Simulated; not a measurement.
Ionisation ladder of silver, from Ag XXIX to Ag XLVII (ions without a valid solution omitted). Each ion is in the ground configuration listed by NIST, and IE = E(next ion) - E(this ion), with E = 0 for the bare nucleus. All-electron calculation, scalar-relativistic Kohn-Sham, SCAN, spin-polarised, spherical densities, finite nucleus; open shells are filled with parallel spins first (spin-orbit coupling, left out, can overturn this in heavy ions); meta-GGA in the generalised Kohn-Sham scheme; Fermi nuclear charge, rms radius 4.5454 fm. Program: a radial shooting solver on a logarithmic mesh with Libxc functionals.

\begin{tabular}{lrrrrrr}
species & configuration & IE, Delta-SCF (eV) & <r> HOMO (bohr) & IE, NIST (eV) & kind & error (eV) \\ \hline
Ag XXIX & [Ar] 3d1 & 1529.8 & 0.295 & 1535 & theory & -5.2 \\
Ag XXX & [Ar] & 1765.0 & 0.326 & 1747 & semi-emp. & +18.0 \\
Ag XXXI & [Ne] 3s2 3p5 & 1830.5 & 0.324 & 1811 & semi-emp. & +20.0 \\
Ag XXXII & [Ne] 3s2 3p4 & 1894.5 & 0.321 & 1888 & semi-emp. & +6.5 \\
Ag XXXVIII & [Ne] & 5625.2 & 0.115 & 5558 & semi-emp. & +67.2 \\
Ag XXXIX & [He] 2s2 2p5 & 5812.1 & 0.114 & 5753 & semi-emp. & +59.1 \\
Ag XL & [He] 2s2 2p4 & 5993.8 & 0.113 & 5966 & semi-emp. & +27.8 \\
Ag XLI & [He] 2s2 2p3 & 6268.7 & 0.111 & 6170 & semi-emp. & +98.7 \\
Ag XLVI & [He] & 30164 & 0.0309 & 30097.3 & theory & +66.7 \\
Ag XLVII & 1s1 & 30996 & 0.0306 & 30965.8 & theory & +30.3 \\
\end{tabular}

Reference values: NIST Atomic Spectra Database (exp. = measured, semi-emp. = semi-empirical, theory = theoretical value adopted there). Errors are taken from the NIST values before rounding. The ionisation energy per charge of the ion left behind rises most, in proportion, at Ag XLVI ([He]), from 152.90 to 655.74 eV. Against the entries that are not theoretical the mean signed error is +1.0 % and the largest +1.6 %. Open shells are spherical and high-spin; term and fine-structure splittings are not resolved.

Cost: 14 timed runs behind this took 0.02 to 0.16 s of wall time each (median 0.1 s), on one thread (processor not recorded).
